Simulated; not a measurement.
Spin states of AuCl, started from a rough parent molecule geometry. Each multiplicity (1, 3) was relaxed separately from this start (or a copy with other small noise):

```xyz
2

Au    -0.7064    -0.5954    -0.6679
Cl     0.7064     0.5954     0.6679
```

Charge 0. Energies are electronic, without zero-point terms. Runs at multiplicity 5 are not shown (unconverged, doubtful or too high), so this orders the listed states alone. The multiplicity alone is fixed; the spatial state is the one that the search reached.

Task: What spin state does PBE/def2-TZVP with def2 ECPs (unrestricted) prefer here?

Result: Singlet < triplet. The singlet lies lowest; the triplet follows 45.4 kcal/mol above it.

| state | ΔE (kcal/mol) | <S²> | point group | bonding | Hessian |
|---|---|---|---|---|---|
| singlet | 0.0 | 0.00 | C∞v | same bonds | minimum |
| triplet | 45.4 | 2.00 | C∞v | same bonds | minimum |

- singlet: Bonds (Å): Au1–Cl2 2.229.
- triplet: Distances (Å): Au1–Cl2 2.367.

Spin–orbit coupling is left out, which matters for heavy atoms.
